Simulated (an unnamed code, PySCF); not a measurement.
Process, species as SMILES: [CH]=N (CH2N) → [CH-]=N (an electron is taken up; both species in the cis form, with the two H atoms on the same side of the C–N bond, which for the radical isn't the lowest conformer)

Wanted: adiabatic electron affinity (0 K, with zero-point energies), in eV. Positive where the reaction releases energy. Conventions: no spin-orbit coupling; dispersion terms only where a functional's name holds one; non-relativistic; open shells spin-unrestricted. Ab initio and DFT rows: single points at B3LYP-D3(BJ) geometries (unnamed code), with unscaled harmonic terms from B3LYP/6-31G* at its own minima. Anions need diffuse functions, which STO-3G, LANL2DZ, def2-SVP, cc-pVDZ and Pople sets without + lack.

```csv
species,coefficient,"E at BP86/def2-SVP (PySCF), Eh","E at M06-2X/def2-TZVPD (PySCF), Eh","zero-point energy, kcal/mol"
[CH]=N (CH2N),+1,-93.88928,-93.95233,15.62
[CH-]=N,-1,-93.87923,-93.96333,14.45
```

 1 Eh = 27.2114 eV and 1 eV = 23.0605 kcal/mol.

Question: Work the quantity out at each level.

Answer: 
- BP86/def2-SVP: the sum of coefficient times E is -0.01005 Eh, or -0.273 eV; the thermal terms add 0.051. Result: -0.22 eV.
- M06-2X/def2-TZVPD: the sum of coefficient times E is 0.01100 Eh, or 0.299 eV; the thermal terms add 0.051. Result: 0.35 eV.
